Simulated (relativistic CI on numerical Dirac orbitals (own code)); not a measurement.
Calculated levels, Md⁷⁴⁺

Computed by Dirac-Coulomb-Breit CI, orbitals from a KLI potential per configuration, a model potential for QED, unscaled Slater integrals (own radial code, finite nucleus).

Configurations in the expansion (outside the closed core [Ne]): 3s2 3p6 3d9, 3s2 3p5 3d10, 3s 3p6 3d10, 3s2 3p6 3d8 4s, 3s2 3p6 3d8 4p, 3s2 3p4 3d10 4s, 3s2 3p6 3d8 4d, 3s2 3p5 3d9 4s, 3s2 3p6 3d8 4f, 3s2 3p4 3d10 4p, 3s2 3p6 3d7 4s2, 3s2 3p4 3d10 4d, 3s2 3p5 3d9 4p, 3s 3p5 3d10 4s, 3s2 3p6 3d7 4s 4p, 3s2 3p5 3d9 4d. Levels of other configurations are missing.

| No. | Configuration | Term | J | E (Ry) | % | jj configuration (%) |
| --- | --- | --- | --- | --- | --- | --- |
| 41 | 3d8(1D) 4p | 2F° | 7/2 | 300.500 | 47 | 3d5/2^4 4p3/2 (100) |
| 42 | 3d8(3P) 4p | 2P° | 3/2 | 300.601 | 51 | 3d5/2^4 4p3/2 (99) |
| 43 | 3d8(3F) 4p | 4G° | 5/2 | 301.985 | 47 | 3d3/2^2 3d5/2^6 4p1/2 (100) |
| 44 | 3d8(3F) 4p | 2D° | 3/2 | 302.563 | 42 | 3d3/2^2 3d5/2^6 4p1/2 (100) |
| 45 | 3d8(1S) 4p | 2P° | 3/2 | 302.778 | 55 | 3d5/2^4 4p3/2 (99) |
| 46 | 3d8(1S) 4p | 2P° | 1/2 | 304.963 | 56 | 3d3/2^2 3d5/2^6 4p1/2 (100) |
| 47 | 3s2 3p5 3d9 4s | 4F° | 9/2 | 308.369 | 99 | 3p3/2^3 3d5/2^5 4s (99) |
| 48 | 3s2 3p5 3d9 4s | 2F° | 7/2 | 308.907 | 73 | 3p3/2^3 3d5/2^5 4s (100) |
| 49 | 3s2 3p5 3d9 4s | 2D° | 5/2 | 309.765 | 49 | 3p3/2^3 3d5/2^5 4s (98) |
| 50 | 3s2 3p5 3d9 4s | 2D° | 3/2 | 309.924 | 52 | 3p3/2^3 3d5/2^5 4s (99) |
| 51 | 3s2 3p5 3d9 4s | 4D° | 7/2 | 311.461 | 73 | 3p3/2^3 3d5/2^5 4s (98) |
| 52 | 3s2 3p5 3d9 4s | 2D° | 5/2 | 311.932 | 57 | 3p3/2^3 3d5/2^5 4s (98) |
| 53 | 3s2 3p5 3d9 4s | 2P° | 1/2 | 312.853 | 78 | 3p3/2^3 3d5/2^5 4s (98) |
| 54 | 3s2 3p5 3d9 4s | 2P° | 3/2 | 312.857 | 63 | 3p3/2^3 3d5/2^5 4s (98) |
| 55 | 3d8(3F) 4d | 4P | 5/2 | 315.503 | 36 | 3d5/2^4 4d3/2 (94) |
| 56 | 3d8(3F) 4d | 4F | 7/2 | 315.936 | 29 | 3d5/2^4 4d3/2 (94) |
| 57 | 3d8(3F) 4d | 2H | 11/2 | 316.197 | 46 | 3d5/2^4 4d3/2 (100) |
| 58 | 3d8(3F) 4d | 2G | 9/2 | 316.386 | 30 | 3d5/2^4 4d3/2 (97) |
| 59 | 3d8(1D) 4d | 2D | 3/2 | 316.777 | 43 | 3d5/2^4 4d3/2 (93) |
| 60 | 3d8(1D) 4d | 2F | 5/2 | 316.920 | 38 | 3d5/2^4 4d3/2 (94) |
| 61 | 3d8(1D) 4d | 2G | 7/2 | 317.516 | 41 | 3d5/2^4 4d3/2 (99) |
| 62 | 3d8(3P) 4d | 4P | 1/2 | 317.523 | 34 | 3d5/2^4 4d3/2 (97) |
| 63 | 3d8(1S) 4d | 2D | 3/2 | 319.684 | 58 | 3d5/2^4 4d3/2 (96) |
| 64 | 3d8(3F) 4p | 4G° | 9/2 | 320.690 | 69 | 3d3/2^3 3d5/2^5 4p3/2 (100) |
| 65 | 3d8(3F) 4p | 4D° | 5/2 | 320.733 | 46 | 3d3/2^3 3d5/2^5 4p3/2 (99) |
| 66 | 3d8(3F) 4p | 4D° | 3/2 | 320.877 | 47 | 3d3/2^3 3d5/2^5 4p3/2 (99) |
| 67 | 3d8(3F) 4p | 4F° | 7/2 | 320.893 | 57 | 3d3/2^3 3d5/2^5 4p3/2 (100) |
| 68 | 3s2 3p5 3d9 4p | 4D | 7/2 | 320.949 | 54 | 3p3/2^3 3d5/2^5 4p1/2 (97) |
| 69 | 3s2 3p5 3d9 4p | 2G | 9/2 | 321.146 | 43 | 3p3/2^3 3d5/2^5 4p1/2 (97) |
| 70 | 3d8(3P) 4p | 4P° | 5/2 | 321.686 | 44 | 3d3/2^3 3d5/2^5 4p3/2 (99) |

Energies count from the lowest computed level; ° marks odd parity. Percentages are summed over parent terms; the parents shown are those of the largest component, closed shells are left out there. Filled j subshells are mostly left out of the jj labels.

The mean weight of the leading LS term, summed over parents, in these 30 levels is 52 %, and that of the leading jj configuration (from the same eigenvectors) 98 %, so jj coupling describes them better and the LS labels are nominal.

At this charge energies of transitions that change n are usually good to better than 1 %, and those within a shell (Δn = 0) to a few per cent.

LS names give the leading component of a level, which can be under half, so a name can repeat, a term be missing and a line seem to break the LS rules.

Run time: the calculation behind this took 1.6 s of wall time on one thread (processor not recorded).
